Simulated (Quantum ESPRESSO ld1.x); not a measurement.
Problem. Fm II, configuration [Rn] 5f12 7s1 (the NIST ground configuration). Calculated with ld1.x of Quantum ESPRESSO 7.5: scalar-relativistic Kohn-Sham, LDA (Slater exchange, VWN5 correlation), spin-unpolarised, spherical densities, point nucleus. Some entries of the table are withheld. Estimate them.

| orbital | occ. | eigenvalue (eV) | <r^2> (bohr^2) |
|---|---|---|---|
| 1s | 2 | -142897 | 0.0002040 |
| 2s | 2 | (1) | 0.003016 |
| 2p | 6 | -22146.0 | 0.002846 |
| 3s | 2 | -7156.30 | 0.01939 |
| 3p | 6 | (2) | 0.02163 |
| 3d | 10 | -4553.06 | 0.01815 |
| 4s | 2 | -1911.67 | 0.08794 |
| 4p | 6 | -1428.21 | (3) |
| 4d | 10 | -1003.52 | 0.1141 |
| 4f | 14 | -573.670 | 0.1078 |
| 5s | 2 | -444.400 | 0.3577 |
| 5p | 6 | -288.964 | 0.4643 |
| 5d | 10 | -143.406 | 0.6277 |
| 6s | 2 | -67.3228 | 1.748 |
| 6p | 6 | -32.0668 | (4) |
| 5f | 12 | -12.0483 | 1.564 |
| 7s | 1 | -9.8845 | 13.35 |
| 6d | 0 | -6.5259 | 10.70 |
| 7p | 0 | -5.2598 | 26.27 |
| 6f | 0 | -1.0106 | 193.9 |

Solution. 
(1) 2s eigenvalue (eV): -27616.7
(2) 3p eigenvalue (eV): -5668.66
(3) 4p <r^2> (bohr^2): 0.1055
(4) 6p <r^2> (bohr^2): 2.917

The calculation behind this needed 1.6 s of wall time on one thread (processor not recorded).
